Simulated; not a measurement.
## Which is lower?

The two ends of one reaction step of CH₆GeO₂, singlet (PBE0-D4/def2-TZVP).

A:

```
10
angstrom
Ge -0.8266 0.9145 -0.0620
O -0.0337 -0.2887 0.9688
C 0.5529 -1.4203 0.3662
O 0.3646 1.6542 -1.1517
H 1.0215 2.1758 -0.6848
H -1.4025 1.9343 0.9274
H -1.8249 0.2405 -1.0119
H -0.1768 -2.0040 -0.2106
H 0.9471 -2.0587 1.1600
H 1.3785 -1.1476 -0.3012
```

B:

```
atom    x (Å)    y (Å)    z (Å)
 Ge1  -1.0945   1.2496  -0.2143
  O2   0.5950   0.1635   0.4602
  C3   0.7392  -1.2387   0.2182
  O4  -0.1097   2.0205  -1.3013
  H5   1.0791   0.6836  -0.2178
  H6  -1.5435   1.8680   1.1267
  H7  -1.9802   0.0339  -0.5880
  H8   0.4109  -1.4984  -0.7909
  H9   0.1218  -1.7561   0.9495
 H10   1.7818  -1.5260   0.3580
```

Basis: def2-TZVPP; cores frozen in the correlated methods. Filled d shells of the heavier atoms are correlated. The def2 sets are not built for correlating such inner shells, so the correlated values are less sure here. B3LYP uses VWN-RPA correlation.

(1) Which structure is lower at CCSD(T), and by how much? (An estimate is asked for; the value comes from the calculation.)

No T1 diagnostic of these runs exceeds 0.017.

Results:

(1) Computed: A, by 186.9 kJ/mol (electronic energy, against the other). By their contacts, A is CH₆GeO₂ ([CH3][O][GeH2][OH]) and B is CH₆GeO₂ ([CH3][OH][GeH2][O]).

All methods give the same order:

| method | E(B) − E(A) (kJ/mol) |
| --- | --- |
| SPW92 | 166.0 |
| PBE-D4 | 161.6 |
| BLYP-D4 | 158.6 |
| r2SCAN-D4 | 178.1 |
| B97M-V | 179.9 |
| PBE0-D4 | 183.8 |
| B3LYP-D4 | 177.6 |
| r2SCAN0-D4 | 193.4 |
| BHLYP-D4 | 200.9 |
| CAM-B3LYP-D4 | 187.5 |
| wB97X-V | 190.6 |
| wB97M-V | 185.9 |
| B2PLYP | 178.7 |
| PBE-QIDH | 192.7 |
| RPA on PBE | 180.1 |
| HF | 226.3 |
| MP2 | 183.4 |
| CCSD | 196.0 |
| CCSD(T) | 186.9 |

Labels in which every atom is bracketed show which atoms are joined, not bond orders.

For scale, one of the runs: CCSD(T)/def2-TZVPP, 225 basis functions, launched by `dft run in.yaml --threads 4 --pin off --events-out ev --progress --plain --max-ram 9574MiB`. Hardware: 4 CPU threads of an Intel Xeon, shared host. Wall time 2.9 min; peak host memory 3.9 GiB.
